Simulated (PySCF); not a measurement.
# Am⁺: excitation energy

Am⁺ [Rn] 5f7 7s1 (9S) → Am⁺ [Rn] 5f6 6d1 7s1 (high-spin determinant), as a difference of total energies. Computed with PySCF 2.14 in cc-pVDZ-X2C (9s8p6d4f1g, 100 functions), with the spin-free X2C one-electron Hamiltonian (Gaussian nucleus). Correlated levels: valence: [Xe] 4f14 5d10 frozen; valence and next inner shell: [Kr] 4d10 4f14 frozen. The calculations carry no spin-orbit coupling.

| method | excitation energy (eV) |
| --- | --- |
| UHF | 1.924 |
| LDA | 3.751 |
| PBE | 3.591 |
| PBE0 | 3.255 |
| r2SCAN | 3.207 |
| MP2 (valence) | 3.377 |
| SCS-MP2 (valence) | 2.782 |
| MP2 (valence and next inner shell) | 3.383 |
| SCS-MP2 (valence and next inner shell) | 2.837 |

Question: How much does correlation contribute at MP2 (valence and next inner shell)?

Answer: 3.383 − (1.924) = 1.459 eV, measured against UHF.

A first-order spin-orbit estimate (lowest level to lowest level, LS coupling) adds -1.023 eV.

One determinant can mix LS terms or lose the atom's symmetry, so its energy needn't be that of a pure term.
